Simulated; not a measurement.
Results of a calculation; reference values are marked as such.
Neutral oganesson, 118 electrons, occupied as [Rn] 5f14 6d10 7s2 7p6 (a chosen configuration; the ground configuration is not known).

Level of theory: non-relativistic Kohn-Sham, PBE, spin-polarised, spherical densities, point nucleus; relativity is left out, which matters for an element this heavy (a radial shooting solver on a logarithmic mesh with Libxc functionals).

Energy parts (eV):
part                       energy
total                 -1260699.37
kinetic                1260506.22
electron-nucleus      -2982722.33
Hartree                 479239.68
exchange-correlation    -17722.94

Orbitals (lengths in bohr, moments of r in powers of bohr; <r^-3> diverges for s and p1/2; r(max) is where P^2 peaks):
orbital  occ.  eigenvalue (eV)  <r^-3>    r(max)
1s          2        -168438.8       -  0.008502
2s          2        -30754.72       -   0.04570
2p          6        -29992.22   61120   0.03527
3s          2        -8458.422       -    0.1217
3p          6        -8064.775   14560    0.1135
3d         10        -7328.495    2718   0.08757
4s          2        -2480.771       -    0.2573
4p          6        -2283.702    4224    0.2525
4d         10        -1912.532   746.7    0.2384
4f         14        -1388.092   216.2    0.1939
5s          2        -658.6370       -    0.4971
5p          6        -569.5851    1245    0.5027
5d         10        -406.2616   201.1    0.5135
5f         14        -192.1658   47.37    0.5315
6s          2        -132.4387       -    0.9673
6p          6         -99.7783   287.7     1.013
6d         10         -45.2480   36.37     1.136
7s          2         -14.8640       -     2.108
7p          6          -7.3141   34.76     2.400

The highest occupied level is 7p at -7.314 eV. The density falls to 0.001 e/bohr^3 at r = 4.90 bohr. Virial ratio -V/T = 2.00015. The electron density at the nucleus is 1.196e+06 e/bohr^3. Summed over all electrons, <r^2> = 107.7 bohr^2, which gives a Langevin (diamagnetic) susceptibility term of -85.3 x 10^-6 cm^3/mol.

Run time: the run behind this took 2.9 s of wall time on one thread (processor not recorded).
